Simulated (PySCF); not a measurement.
Several orderings of computed values.

All species are isolated and taken at one optimised geometry, non-relativistic unless stated; the electronic structure was computed with PySCF and density fitting.

The conformers computed, where there is a choice (atom-mapped SMILES and torsion angles):
- `[CH3:1][Si:2]([CH3:3])([OH:4])[OH:5]`: H–O4–Si2–C1 -62°, H–O5–Si2–C1 -101°
- `[CH3:1][C:2]#[C:3][CH2:4][CH2:5][CH2:6][SiH2:7][SiH2:8][C:9]#[N:10]`: C3–C4–C5–C6 65°, C4–C5–C6–Si7 -167°, C5–C6–Si7–Si8 64°, C6–Si7–Si8–C9 42°
- `[CH3:1][O:2][P@:3](=[O:4])([O:5][SiH3:6])[O:7][CH:8]([CH3:9])[CH3:10]`: C1–O2–P3–O4 40°, O2–P3–O5–Si6 125°, O2–P3–O7–C8 55°, P3–O7–C8–C9 107°
- `[CH3:1][CH2:2]/[C:3]([CH3:4])=[C:5](\[CH3:6])[CH2:7][CH:8]=[O:9]`: C1–C2–C3–C4 85°, C3–C5–C7–C8 -96°, C5–C7–C8–O9 -100°
- `[CH2:1]=[C:2]([C:3]([CH3:4])=[O:5])[C:6]([CH3:7])([CH3:8])[CH3:9]`: C1–C2–C3–C4 61°, C1–C2–C6–C7 106°

The conformers of `CC[C@@H]1CC=C(CO)C1`, `CCCO[P@](=O)(OC)O[SiH3]`, `CCOC(=O)[C@@H](C)OCC`, `CC[C@H]1CCCCC1=O` and `CO[SiH]1CCPCC1` aren't listed.

Question: Rank by HOMO energy, highest first (PBE0/pcSseg-1 at GFN2-xTB geometries).
A. `CCCO[P@](=O)(OC)O[SiH3]`
B. `CC[C@H]1CC(=CC1)CO`
C. `C[Si](C)(O)O`
D. `CC[C@H]1CCCCC1=O`
E. `CC#CCCC[SiH2][SiH2]C#N`
F. `O(CC)[C@@H](C(OCC)=O)C`

Answer: B (-6.80 eV), D (-6.96 eV), E (-7.09 eV), F (-7.25 eV), C (-7.85 eV), A (-8.36 eV).

Question: Rank by smallest rotational constant, lowest first (GFN2-xTB).
A. `CC/C(C)=C(\C)CC=O`
B. `CC#CCCC[SiH2][SiH2]C#N`
C. `C[Si](C)(O)O`
D. `C(O[P@@](O[SiH3])(OC)=O)(C)C`
E. `C=C(C(C)=O)C(C)(C)C`

Answer: B (0.454 GHz), D (0.583 GHz), A (0.863 GHz), E (1.139 GHz), C (3.193 GHz).

Q: Give the two extremes of that set in cm⁻¹.

A: `CC#CCCC[SiH2][SiH2]C#N`: 0.0152 cm⁻¹; `C[Si](C)(O)O`: 0.1065 cm⁻¹.

Question: Rank by dipole moment, lowest first (PBE0/pcSseg-1 at GFN2-xTB geometries).
A. `CC#CCCC[SiH2][SiH2]C#N`
B. `CC/C(C)=C(\C)CC=O`
C. `C[Si](C)(O)O`
D. `C=C(C(C)=O)C(C)(C)C`

Answer: C (1.73 D), D (2.62 D), B (3.11 D), A (3.32 D).

Question: Rank by HOMO–LUMO gap, lowest first (PBE0/pcSseg-1 at GFN2-xTB geometries).
A. `CO[SiH]1CCPCC1`
B. `CC/C(C)=C(\C)CC=O`
C. `CCCO[P@](=O)(OC)O[SiH3]`
D. `CC#CCCC[SiH2][SiH2]C#N`
E. `CC[C@H]1CCCCC1=O`
F. `CC[C@@H]1CC=C(CO)C1`
G. `C[Si](C)(O)O`

Answer: B (5.91 eV), D (6.38 eV), E (6.57 eV), F (7.43 eV), A (7.56 eV), C (8.45 eV), G (8.81 eV).

Q: By how much do the two ends of that ranking differ?

A: By 2.90 eV, between `C[Si](C)(O)O` and `CC/C(C)=C(\C)CC=O`.

Timing: 10 timed runs behind this (PBE0/pcSseg-1 NMR shielding; inputs of 13 to 24 atoms) took 12 s to 2.5 min of wall time each (median 91 s), on one thread of various Arm Neoverse and Intel Xeon processors (where recorded). Some hosts were shared with other jobs, which can slow a run.
